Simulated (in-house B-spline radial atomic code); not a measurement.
# Response and correlation of the actinium ion Ac⁷¹⁺

Closed shell [Ne] 3s2 3p6. Computed with a B-spline radial code for spherical atoms: Dirac-Hartree-Fock, relativistic RPA (time-dependent Dirac-Hartree-Fock) for the response and second-order many-body perturbation theory for correlation, no-pair Dirac-Coulomb Hamiltonian, finite nucleus.

```
multipole (bohr³, bohr⁵, bohr⁷)   uncoupled  coupled RPA
                         dipole   0.0016842    0.0016577
                     quadrupole  1.6773e-05            ?
                       octupole  9.0367e-07   1.0825e-06
```

Question: What is the coupled quadrupole polarisability?

Answer: 1.7284e-05 atomic units, +3 % against the uncoupled value.

Question: Which subshells carry the dipole polarisability?

Answer: 3p3/2 82.6 %, 3p1/2 15.7 %, 3s1/2 1.1 %.

Question: What does the dipole shielding factor come to?

Answer: The dipole shielding factor is 0.203, against the exact N/Z = 18/89 = 0.202 of the non-relativistic theorem.

Dipole polarisability at imaginary frequency:

| u (Eh) | α(iu) (bohr³) |
| --- | --- |
| 0 | 0.001658 |
| 30.5 | 0.0007401 |
| 91.6 | 0.0002581 |
| 183 | 0.0001268 |
| 305 | 6.925e-05 |
| 611 | 2.645e-05 |
| 1220 | 8.64e-06 |
| 3050 | 1.624e-06 |

Question: What dispersion coefficients follow for two such ions (the dispersion part alone)?

Answer: C6 = (3/π)∫α(iu)²du = 6.099e-05 hartree·bohr⁶ and C8 = 5.667e-06 hartree·bohr⁸.

Lowest J = 1 odd-parity excitations:

| energy (eV) | oscillator strength | leading channel | weight |
| --- | --- | --- | --- |
| 322.07 | 0.0119 | 3p3/2 → d3/2 | 0.987 |
| 559.15 | 0.452 | 3p3/2 → d5/2 | 0.979 |
| 1228.2 | 0.661 | 3p1/2 → d3/2 | 0.998 |
| 3671.4 | 0.398 | 3p3/2 → s1/2 | 1.0 |
| 4260.2 | 0.12 | 3p3/2 → d3/2 | 0.993 |
| 4338.3 | 1.69 | 3p3/2 → d5/2 | 0.993 |
| 4539.2 | 0.0627 | 3p1/2 → s1/2 | 0.998 |
| 4944.5 | 0.295 | 3s1/2 → p1/2 | 0.993 |

Second-order correlation energy by the highest angular momentum of the excited pair (hartree): s -0.03281, p -0.2137, d -0.6934, f -0.139, g -0.05274, h -0.01914, i -0.008602, k -0.004421.

Question: What is the second-order correlation energy at the partial-wave limit?

Answer: The listed waves sum to -1.1638 hartree; extrapolating the increments as (l + 1/2)⁻⁴ gives -1.1729 hartree, -1.77 eV per electron.

Time and hardware: the run behind this needed 1.6 s of wall time on one thread (processor not recorded).
